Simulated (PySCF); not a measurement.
## $^{19}$F chemical shifts

Method: shielding tensors at PBE0/pcSseg-1 (GIAO), coordinates at the GFN2-xTB level, in PySCF 2.14 (rapidly exchanging positions averaged, no solvent, one conformer, relativity neglected).

Shieldings were converted by a linear fit to measured shifts: $^{19}$F (scatter 6.0 ppm rms, 7.0 ppm with the 5 outliers that the fit left out vs CFCl3, solution or neat liquid, with a term for F on sp3 carbon). Occasional misses reach two or three times the rms, and more in compound classes unlike the fitted ones.

Task: Give the $^{19}$F shifts of `C=C[C@@]1(F)O[C@@H]1CF`, `C=C1C[C@@H]1OC(F)F`, `CC(F)(F)[Si@@H](S)C1CC1`, `C=C(CC#N)CCC(F)(F)F`, `COC1=C(F)[C@@H]1F`, `FC(F)/C=C/[C@@H]1CO1`.

Result: 
```tsv
compound	environment	δ (ppm)
[CH2:1]=[CH:2][C@@:3]1([F:4])[O:5][C@@H:6]1[CH2:7][F:8]	F4: fluorine on an sp3 carbon	-159.9
[CH2:1]=[CH:2][C@@:3]1([F:4])[O:5][C@@H:6]1[CH2:7][F:8]	F8: fluorine on an sp3 carbon	-235.0
[CH2:1]=[C:2]1[CH2:3][C@@H:4]1[O:5][CH:6]([F:7])[F:8]	F7: fluorine of a CF2 group	-77.6
[CH2:1]=[C:2]1[CH2:3][C@@H:4]1[O:5][CH:6]([F:7])[F:8]	F8: fluorine of a CF2 group	-82.9
[CH3:1][C:2]([F:3])([F:4])[Si@@H:5]([SH:6])[CH:7]1[CH2:8][CH2:9]1	F4: fluorine of a CF2 group	-109.3
[CH3:1][C:2]([F:3])([F:4])[Si@@H:5]([SH:6])[CH:7]1[CH2:8][CH2:9]1	F3: fluorine of a CF2 group	-113.3
C=C(CC#N)CCC(F)(F)F	fluorine of a CF3 group (×3)	-66.2
[CH3:1][O:2][C:3]1=[C:4]([F:5])[C@@H:6]1[F:7]	F7: fluorine on an sp3 carbon	-120.3
[CH3:1][O:2][C:3]1=[C:4]([F:5])[C@@H:6]1[F:7]	F5: vinylic fluorine	-160.8
[F:1][CH:2]([F:3])/[CH:4]=[CH:5]/[C@@H:6]1[CH2:7][O:8]1	F3: fluorine of a CF2 group	-112.6
[F:1][CH:2]([F:3])/[CH:4]=[CH:5]/[C@@H:6]1[CH2:7][O:8]1	F1: fluorine of a CF2 group	-133.8
```

Task: Match the shifts -63.2, -126.9, -211.1 ppm to `NCc1ccc(F)s1`, `C=C(c1ccccc1)C(F)(F)F`, `C=C[Si@@H](N[SiH3])C1(F)CC1`.

Result: -63.2: C=C(c1ccccc1)C(F)(F)F (fluorine of a CF3 group); -126.9: NCc1ccc(F)s1 (aryl fluorine); -211.1: C=C[Si@@H](N[SiH3])C1(F)CC1 (fluorine on an sp3 carbon).

Time and hardware: 9 timed runs behind this (PBE0/pcSseg-1 NMR shielding; inputs of 11 to 21 atoms) needed 12 s to 1.8 min of wall time each (median 21 s), on one thread of Arm Neoverse N1 or Arm Neoverse V1 (where recorded). Some hosts were shared with other jobs, which can slow a run.
